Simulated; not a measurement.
Values are calculated unless marked as measured or tabulated.
All-electron atom: Fr2+ in [Xe] 4f14 5d10 6s1.5 6p5 6d0.5 (fractional occupations, a model configuration). Level of theory: scalar-relativistic Kohn-Sham, MS2 meta-GGA, spin-polarised, spherical densities, finite nucleus; open shells are filled with parallel spins first (spin-orbit coupling, left out, can overturn this in heavy ions); meta-GGA in the generalised Kohn-Sham scheme; Fermi nuclear charge, rms radius 5.6951 fm (a radial shooting solver on a logarithmic mesh with Libxc functionals).

Normalised radial functions P(r) = r R(r), r in bohr:

r         6s down    6p up    6d up
0.002406   0.0849   0.0062   0.0001
0.003313   0.0979   0.0103   0.0001
0.004563   0.1076   0.0169   0.0003
0.006234   0.1097   0.0271   0.0007
0.008585   0.0984   0.0428   0.0016
0.01182    0.0664   0.0651   0.0035
0.01615    0.0108   0.0925   0.0076
0.02224   -0.0665   0.1213   0.0159
0.03063   -0.1411   0.1370   0.0316
0.04185   -0.1658   0.1173   0.0566
0.05763   -0.0905   0.0391   0.0910
0.07936    0.0837  -0.0884   0.1212
0.1084     0.2280  -0.1849   0.1170
0.1493     0.1533  -0.1327   0.0443
0.2056    -0.1575   0.0948  -0.0873
0.2809    -0.3314   0.2689  -0.1777
0.3868    -0.0306   0.1156  -0.1086
0.5285     0.4305  -0.2658   0.1079
0.7278     0.3655  -0.4012   0.2868
1.002     -0.3052  -0.0071   0.2137
1.369     -0.8575   0.5608  -0.0977
1.886     -0.8213   0.8160  -0.4602
2.597     -0.4253   0.6142  -0.6227
3.547     -0.1238   0.2732  -0.5439
4.885     -0.0169   0.0651  -0.3111
6.728     -0.0009   0.0072  -0.1070
9.191     0.0000   0.0003  -0.0195
12.66     0.0000   0.0000  -0.0014

6s down: eigenvalue -44.641 eV, 5 radial nodes at r = 0.0170, 0.0690, 0.177, 0.394, 0.880 bohr, <r> = 1.73 bohr, 90 % of the charge inside 2.46 bohr. 6p up: eigenvalue -29.012 eV, 4 radial nodes at r = 0.0641, 0.183, 0.427, 1.01 bohr, <r> = 2.11 bohr, 90 % of the charge inside 3.04 bohr. 6d up: eigenvalue -12.173 eV, 3 radial nodes at r = 0.168, 0.459, 1.26 bohr, <r> = 3.19 bohr, 90 % of the charge inside 4.74 bohr.

Cost: the calculation behind this took 0.4 s of wall time on one thread (processor not recorded).
